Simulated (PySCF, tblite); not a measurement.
Isomers of C5H9FO2Si2. All values are computed: GFN2-xTB (tblite) harmonic vibrations without scaling, gas phase. The method is semi-empirical: single wavenumbers can be off by several per cent or more. Modes of hydrogen on silicon can be 10 to 20 % off. One conformer each.

Electronic energies: PBE0/pcSseg-1 single points on the GFN2-xTB geometries (PySCF, gas phase).

| SMILES | electronic energy, lowest = 0 (kJ/mol) |
| --- | --- |
| COC(=O)[C@@H]([SiH3])C#C[SiH2]F | 73.1 |
| CC(=O)O[Si@H]1[SiH2]C(F)=C1C | 0.0 |
| C[SiH2][C@H](F)C#C[SiH2]OC=O | 131.3 |

Problem. How do GFN2-xTB zero-point energies change the relative energies?

Solution. 
```tsv
SMILES	ZPE (kJ/mol)	of it from modes above 1550 cm⁻¹	electronic (kJ/mol)	with ZPE, lowest = 0 (kJ/mol)	lowest mode (cm⁻¹)	rings
CC(=O)O[Si@H]1[SiH2]C(F)=C1C	330.4	168.6	0.0	0.0	40	1
COC(=O)[C@@H]([SiH3])C#C[SiH2]F	315.1	165.0	73.1	57.8	4	0
C[SiH2][C@H](F)C#C[SiH2]OC=O	316.6	167.3	131.3	117.6	7i	0
```

The zero-point energies span 15.3 kJ/mol, from `COC(=O)[C@@H]([SiH3])C#C[SiH2]F` to `CC(=O)O[Si@H]1[SiH2]C(F)=C1C`. Slightly imaginary modes are left out of the zero-point energy: `C[SiH2][C@H](F)C#C[SiH2]OC=O` 6.6i cm⁻¹. The order is unchanged.

Problem. And how do the electronic energies of GFN2-xTB itself compare?

Solution. `CC(=O)O[Si@H]1[SiH2]C(F)=C1C` 45.0; `COC(=O)[C@@H]([SiH3])C#C[SiH2]F` 0.0; `C[SiH2][C@H](F)C#C[SiH2]OC=O` 112.7 kJ/mol, lowest = 0. Against the energies above, taken from the same isomer `CC(=O)O[Si@H]1[SiH2]C(F)=C1C`, the largest difference is 118.1 kJ/mol.

Wall-clock times with 19 atoms in the input: PBE0/pcSseg-1 NMR shielding in PySCF (3 runs), 59 s to 1.9 min each. They ran on one thread of Arm Neoverse N1 or Arm Neoverse V1. Each time covers all that its run computed. The hosts were shared with other jobs.
